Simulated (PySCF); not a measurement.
A survey of 29Si NMR shifts

[PySCF 2.14: geometry from GFN2-xTB; NMR shieldings at PBE0/pcSseg-1/GIAO; a single conformation; equivalent nuclei averaged; gas phase; no relativistic terms]

Shieldings were converted by a linear fit to measured shifts: 29Si (scatter 8.9 ppm rms, 25.8 ppm with the 6 outliers that the fit left out vs TMS, solution or neat liquid). A few per cent of atoms miss by over 2 rms, more outside the fitted compound classes.

(1) Give the 29Si shifts of `C=C[SiH2][Si@@](C)(P)C=O`, `[SiH3]OC=C=S`, `C=C[SiH2][C@](F)(C[SiH3])SC`, `CC#CC1C[SiH2]C1`, `C1=C[C@H]2C[C@H](C2)[SiH2]1`.

(2) Match the shifts 2.4, -30.9, -49.7 ppm to `CO[Si@@H](F)C(F)(F)F`, `C#CC[C@H]1CC[SiH2]1`, `C=C/C=C/[Si@H]1OCCS1`.

## Answers

(1) 
```tsv
compound	environment	δ (ppm)
[CH2:1]=[CH:2][SiH2:3][Si@@:4]([CH3:5])([PH2:6])[CH:7]=[O:8]	Si4: silicon bonded to 2 C, P, Si	-27.1
[CH2:1]=[CH:2][SiH2:3][Si@@:4]([CH3:5])([PH2:6])[CH:7]=[O:8]	Si3: silicon bonded to C, Si, 2 H	-64.3
[SiH3]OC=C=S	silicon bonded to O, 3 H	-31.8
[CH2:1]=[CH:2][SiH2:3][C@:4]([F:5])([CH2:6][SiH3:7])[S:8][CH3:9]	Si3: silicon bonded to 2 C, 2 H	-34.7
[CH2:1]=[CH:2][SiH2:3][C@:4]([F:5])([CH2:6][SiH3:7])[S:8][CH3:9]	Si7: silicon bonded to C, 3 H	-77.2
CC#CC1C[SiH2]C1	silicon bonded to 2 C, 2 H, in a 4-membered ring	-42.7
C1=C[C@H]2C[C@H](C2)[SiH2]1	silicon bonded to 2 C, 2 H, in a 6-membered ring	-42.8
```

(2) 2.4: C=C/C=C/[Si@H]1OCCS1 (silicon bonded to C, O, S, H, in a 5-membered ring); -30.9: C#CC[C@H]1CC[SiH2]1 (silicon bonded to 2 C, 2 H, in a 4-membered ring); -49.7: CO[Si@@H](F)C(F)(F)F (silicon bonded to C, F, O, H).

Time and hardware: 8 timed runs behind this (PBE0/pcSseg-1 NMR shielding; inputs of 9 to 22 atoms) took 9.7 to 90 s of wall time each (median 58 s), on one thread of various AMD EPYC, Arm Neoverse and Intel Xeon processors (where recorded). Some hosts were shared with other jobs, which can slow a run.
